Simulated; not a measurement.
Cu(NH3)2(NCS)2 (C2H6CuN4S2). Total charge 0; doublet. Geometry r2SCAN-D4/def2-SVP; atoms count from 1.

```xyz
15

Cu    0.087   -0.022    0.182
N     1.149   -1.652    1.002
H     0.621   -2.364    1.511
H     1.985   -1.450    1.555
H     1.469   -2.075    0.125
N     0.203    1.304    1.821
H    -0.617    1.877    1.606
H     1.008    1.931    1.885
H     0.055    0.915    2.755
N    -1.659    0.661   -0.236
C    -2.326    0.802   -1.225
S    -3.253    1.000   -2.514
N     0.806   -0.437   -1.551
C     0.451   -0.318   -2.692
S     0.023   -0.172   -4.226
```

No other spin state of charge 0 was run.

(1) Estimate the Mulliken populations from the PBE0/def2-TZVP orbitals of the program.

(2) Where does the spin sit?

(3) And the Mayer bond orders between bonded heavy atoms (over 0.3)?

## Answers

(1) 
```json
{"atom": "Cu1", "charge (e)": "0.36", "spin (α − β)": "0.50", "d electrons": "9.51"}
{"atom": "N2", "charge (e)": "-0.62", "spin (α − β)": "0.03", "d electrons": "–"}
{"atom": "H3", "charge (e)": "0.27", "spin (α − β)": "0.00", "d electrons": "–"}
{"atom": "H4", "charge (e)": "0.27", "spin (α − β)": "0.00", "d electrons": "–"}
{"atom": "H5", "charge (e)": "0.30", "spin (α − β)": "0.00", "d electrons": "–"}
{"atom": "N6", "charge (e)": "-0.62", "spin (α − β)": "0.03", "d electrons": "–"}
{"atom": "H7", "charge (e)": "0.30", "spin (α − β)": "0.00", "d electrons": "–"}
{"atom": "H8", "charge (e)": "0.27", "spin (α − β)": "0.00", "d electrons": "–"}
{"atom": "H9", "charge (e)": "0.27", "spin (α − β)": "0.00", "d electrons": "–"}
{"atom": "N10", "charge (e)": "-0.24", "spin (α − β)": "0.09", "d electrons": "–"}
{"atom": "C11", "charge (e)": "0.06", "spin (α − β)": "-0.03", "d electrons": "–"}
{"atom": "S12", "charge (e)": "-0.21", "spin (α − β)": "0.15", "d electrons": "–"}
{"atom": "N13", "charge (e)": "-0.24", "spin (α − β)": "0.09", "d electrons": "–"}
{"atom": "C14", "charge (e)": "0.06", "spin (α − β)": "-0.03", "d electrons": "–"}
{"atom": "S15", "charge (e)": "-0.21", "spin (α − β)": "0.15", "d electrons": "–"}
```
Mulliken values and Mayer orders depend strongly on the basis.

(2) Summed by element: Cu 0.50, N 0.26, H 0.00, C -0.06, S 0.31, of 1 unpaired in all. Largest on single atoms: Cu1 0.50, S15 0.15, S12 0.15.

(3) Cu1–N2 0.36 (2.11 Å); Cu1–N6 0.36 (2.11 Å); Cu1–N10 0.66 (1.92 Å); Cu1–N13 0.66 (1.92 Å); N10–C11 2.27 (1.20 Å); C11–S12 1.94 (1.60 Å); N13–C14 2.27 (1.20 Å); C14–S15 1.94 (1.60 Å).
